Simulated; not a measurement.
Values are calculated unless marked as measured or tabulated.
Pd6+, 40 electrons, occupied as [Kr] 4d4.

Code: a radial shooting solver on a logarithmic mesh with Libxc functionals. Model: scalar-relativistic Kohn-Sham, HCTH/407, spin-polarised, spherical densities, point nucleus; open shells are filled with parallel spins first (spin-orbit coupling, left out, can overturn this in heavy ions).

Energy parts (hartree):
| part | energy |
|---|---|
| total | -5039.57939 |
| kinetic | 5227.36021 |
| electron-nucleus | -12030.03207 |
| Hartree | 1907.07007 |
| exchange-correlation | -143.97761 |

Orbitals (lengths in bohr, moments of r in powers of bohr; r(90%) holds 90 % of the orbital's charge):
| orbital | occ. | eigenvalue (hartree) | r(90%) |
|---|---|---|---|
| 1s up | 1 | -891.5313 | 0.0572 |
| 1s down | 1 | -891.5310 | 0.0572 |
| 2s up | 1 | -133.6034 | 0.214 |
| 2s down | 1 | -133.5636 | 0.214 |
| 2p up | 3 | -120.2496 | 0.196 |
| 2p down | 3 | -120.2192 | 0.196 |
| 3s up | 1 | -27.16611 | 0.558 |
| 3s down | 1 | -27.14754 | 0.558 |
| 3p up | 3 | -22.77160 | 0.569 |
| 3p down | 3 | -22.74972 | 0.568 |
| 3d up | 5 | -15.79725 | 0.564 |
| 3d down | 5 | -15.76185 | 0.563 |
| 4s up | 1 | -6.75064 | 1.32 |
| 4s down | 1 | -6.57542 | 1.32 |
| 4p up | 3 | -5.43937 | 1.43 |
| 4p down | 3 | -5.26063 | 1.44 |
| 4d up | 4 | -3.47676 | 1.72 |
| 4d down | 0 | -3.31256 | 1.78 |

The highest occupied level is 4d up at -94.608 eV. Spin moment in Bohr magnetons: 4. For comparison, the ionisation energy in NIST's Atomic Spectra Database is 101 eV (theoretical). In exact Kohn-Sham theory the highest level is minus the ionisation energy, but local and semilocal functionals leave it too shallow, through self-interaction and a potential that decays too fast; potentials with the right tail come closer. The density falls to 0.001 e/bohr^3 at r = 2.60 bohr.

Timing: the run behind this took 0.27 s (wall time) on one thread (processor not recorded).
